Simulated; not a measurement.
Reaction (formal exchange of groups at the Si–C bond): `F[SiH2][CH2][GeH3]` + `C1CO1` → `F[SiH2]C1CO1` + `[CH3][GeH3]`

Computed with an electronic-structure code on PBE0-D4/def2-TZVP structures; ΔE is electronic, products minus reactants. CCSD(T)/CBS adds triple-zeta CCSD(T) − MP2 to the extrapolated MP2 energy (def2 sets, frozen cores). DFT in def2-TZVPP. B3LYP here is the variant with VWN-RPA as its local correlation; programs differ in this. For Ge outer-core shells are correlated without core-valence functions, which leaves a few kJ/mol of doubt a bond. Scalar relativity is left out up to krypton. One conformer a species, not always the lowest.

```tsv
level	ΔE (kJ/mol)	difference from CCSD(T)/CBS
PBE-D4	13.0	-3.7
r2SCAN-D4	14.6	-2.1
PBE0-D4	16.3	-0.4
B3LYP-D4	13.0	-3.7
ωB97X-V	14.9	-1.8
ωB97M-V	15.1	-1.6
B2PLYP	13.0	-3.7
PBE	12.3	-4.4
r2SCAN	14.4	-2.3
PBE0	15.5	-1.2
B3LYP	11.7	-5.0
HF/def2-TZVPP	16.9	0.2
MP2/def2-TZVPP	16.1	-0.6
SCS-MP2/def2-TZVPP	15.2	-1.5
CCSD/def2-TZVPP	16.2	-0.5
CCSD(T)/def2-TZVPP	15.5	-1.2
HF/def2-QZVPP	17.2	0.5
MP2/def2-QZVPP	16.9	0.2
SCS-MP2/def2-QZVPP	15.8	-0.9
HF/CBS(def2)	17.2	0.5
MP2/CBS(def2)	17.3	0.6
CCSD/CBS(def2)	17.3	0.6
CCSD(T)/CBS	16.7	0
```

Largest T1 diagnostic among the species: 0.012.

From PBE to PBE0 (25 % exact exchange), in def2-TZVPP and without D4, ΔE moves by +3.3 kJ/mol.

CCSD(T)/CBS has its own doubt, a few kJ/mol and more with outer-core shells, so smaller differences from it don't rank the levels.

Wall-clock times of runs on species here (7 to 11 atoms): PBE-D4/def2-TZVPP single point (4 runs), 1 to 3.4 s each; r2SCAN-D4/def2-TZVPP single point (4 runs), 1.4 to 7 s each; PBE0-D4/def2-TZVP relaxation (4 runs), 6.5 to 39 s each; PBE0-D4/def2-TZVP vibrational analysis (3 runs), 15 s to 2.2 min each. They ran on 2 to 4 threads of Arm Neoverse N1 (where recorded). Some hosts were shared with other jobs. The program was a development build.
